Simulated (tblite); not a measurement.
Species: C5H10F3P.
Numbering: `[CH3:1][CH2:2][PH:3][CH2:4][CH2:5][C:6]([F:7])([F:8])[F:9]` (hydrogens: H10, H11, H12 on C1; H13, H14 on C2; H15 on P3; H16, H17 on C4; H18, H19 on C5)

Computed with GFN2-xTB (tblite), gas phase: L-BFGS steps from a force-field or distance-geometry start until the largest atomic force falls under 0.01 eV/Å.

Step 57: E = -885.1287 eV
```
atom  x, y, z in Å  |  force x, y, z in eV/Å
C1      2.6397    0.8951   -0.1079    0.019   0.039  -0.002
C2      2.1018   -0.3676   -0.7709    0.014   0.017   0.000
P3      0.3116   -0.1396   -1.2419    0.019  -0.037   0.000
C4     -0.4507   -0.4975    0.4448    0.014  -0.030   0.000
C5     -1.6614    0.3962    0.7089   -0.006  -0.030  -0.005
C6     -2.8129   -0.0305   -0.1725   -0.005  -0.025  -0.020
F7     -2.5110    0.0114   -1.4783   -0.009   0.002  -0.011
F8     -3.1929   -1.2935    0.0856   -0.045  -0.004  -0.018
F9     -3.9049    0.7319   -0.0064    0.024   0.013   0.008
H10     3.7130    0.8128    0.0583   -0.044   0.011   0.029
H11     2.4540    1.7571   -0.7487    0.039  -0.033   0.028
H12     2.1546    1.0815    0.8517    0.046  -0.041  -0.070
H13     2.6504   -0.5527   -1.6975   -0.015   0.009  -0.021
H14     2.2325   -1.2398   -0.1242   -0.044   0.020   0.004
H15     0.1542   -1.4415   -1.7406    0.002   0.061   0.024
H16     0.3001   -0.3201    1.2167   -0.010   0.051  -0.011
H17    -0.7508   -1.5455    0.4977    0.006  -0.010   0.042
H18    -2.0034    0.3094    1.7424    0.010   0.018   0.028
H19    -1.4339    1.4420    0.4905   -0.015  -0.029  -0.005
```

Step 58: E = -885.1295 eV
```
atom  x, y, z in Å  |  force x, y, z in eV/Å
C1      2.6395    0.8957   -0.1078    0.015  -0.002  -0.008
C2      2.1002   -0.3671   -0.7701    0.041   0.004  -0.010
P3      0.3105   -0.1396   -1.2403    0.034   0.030  -0.006
C4     -0.4485   -0.4994    0.4451   -0.031  -0.002   0.020
C5     -1.6597    0.3947    0.7080   -0.030  -0.029  -0.001
C6     -2.8124   -0.0311   -0.1740   -0.011  -0.020   0.005
F7     -2.5137    0.0110   -1.4801    0.001   0.001  -0.007
F8     -3.1945   -1.2934    0.0850   -0.033  -0.006  -0.021
F9     -3.9039    0.7321   -0.0052    0.031   0.017   0.006
H10     3.7119    0.8124    0.0594   -0.021   0.008   0.023
H11     2.4546    1.7559   -0.7494    0.034  -0.003   0.012
H12     2.1557    1.0821    0.8509    0.022  -0.029  -0.038
H13     2.6495   -0.5520   -1.6968   -0.023   0.007  -0.014
H14     2.2302   -1.2400   -0.1237   -0.041   0.029   0.000
H15     0.1531   -1.4369   -1.7417   -0.003   0.003   0.007
H16     0.3003   -0.3188    1.2174    0.009   0.050  -0.004
H17    -0.7482   -1.5465    0.5007    0.002  -0.035   0.038
H18    -2.0040    0.3100    1.7420    0.025   0.016  -0.003
H19    -1.4305    1.4401    0.4883   -0.021  -0.035  -0.001
```

Step 59: E = -885.1301 eV
```
atom  x, y, z in Å  |  force x, y, z in eV/Å
C1      2.6418    0.8958   -0.1086    0.021  -0.016  -0.014
C2      2.0992   -0.3665   -0.7692    0.034   0.018  -0.017
P3      0.3104   -0.1335   -1.2377    0.025   0.066  -0.002
C4     -0.4480   -0.5002    0.4458   -0.040   0.012   0.029
C5     -1.6595    0.3937    0.7082   -0.039  -0.023  -0.003
C6     -2.8117   -0.0344   -0.1738   -0.018  -0.012   0.019
F7     -2.5141    0.0063   -1.4802    0.009  -0.002   0.000
F8     -3.1933   -1.2965    0.0876   -0.028  -0.006  -0.025
F9     -3.9038    0.7281   -0.0058    0.027   0.021   0.006
H10     3.7124    0.8066    0.0672   -0.019   0.009   0.016
H11     2.4661    1.7543   -0.7551    0.035  -0.004   0.018
H12     2.1528    1.0872    0.8458    0.012  -0.018  -0.023
H13     2.6469   -0.5530   -1.6959   -0.010  -0.001  -0.027
H14     2.2255   -1.2389   -0.1226   -0.031   0.015   0.012
H15     0.1478   -1.4249   -1.7469   -0.001  -0.034  -0.003
H16     0.2994   -0.3194    1.2193    0.015   0.046  -0.003
H17    -0.7482   -1.5471    0.5006    0.008  -0.042   0.034
H18    -2.0037    0.3130    1.7429    0.025   0.007  -0.017
H19    -1.4298    1.4386    0.4861   -0.025  -0.036  -0.003
```

Problem. Estimate the geometry and energy of step 60. (The exact step hangs on the optimiser's Hessian estimate; all steps are aligned on step 59, rigid shifts and turns removed.)

Solution. E = -885.1314 eV, largest force 0.105 eV/Å
```
atom  x, y, z in Å  |  force x, y, z in eV/Å
C1      2.6487    0.8954   -0.1100    0.028  -0.037  -0.018
C2      2.0981   -0.3644   -0.7678    0.027   0.002  -0.034
P3      0.3110   -0.1206   -1.2365    0.015   0.103   0.013
C4     -0.4479   -0.4983    0.4444   -0.047   0.026   0.029
C5     -1.6616    0.3920    0.7080   -0.036  -0.019   0.005
C6     -2.8138   -0.0413   -0.1720   -0.022  -0.001   0.035
F7     -2.5190   -0.0042   -1.4794    0.015  -0.008   0.020
F8     -3.1936   -1.3027    0.0954   -0.021  -0.006  -0.034
F9     -3.9064    0.7201   -0.0040    0.017   0.027   0.001
H10     3.7143    0.7916    0.0849   -0.001   0.012   0.004
H11     2.4952    1.7506   -0.7659    0.033  -0.001   0.024
H12     2.1486    1.0987    0.8349   -0.011   0.004   0.009
H13     2.6457   -0.5558   -1.6936   -0.010  -0.013  -0.020
H14     2.2138   -1.2367   -0.1185   -0.014   0.025   0.001
H15     0.1420   -1.4046   -1.7566    0.000  -0.073  -0.016
H16     0.2983   -0.3157    1.2186    0.018   0.037   0.000
H17    -0.7462   -1.5460    0.4968    0.020  -0.039   0.030
H18    -2.0029    0.3140    1.7444    0.021  -0.004  -0.038
H19    -1.4342    1.4372    0.4846   -0.031  -0.035  -0.012
```

The energy changes by -0.0013 eV. The first-order estimate −F·Δx gives -0.0017 eV and the mean of the old and new forces, exact on a quadratic surface, -0.0013 eV. The step makes an angle of 80° with the force vector and moves no atom by more than 0.031 Å.

The cost below is that of the whole relaxation. On an Arm Neoverse V1 with one thread, shared host, this took 1.1 s of wall time.
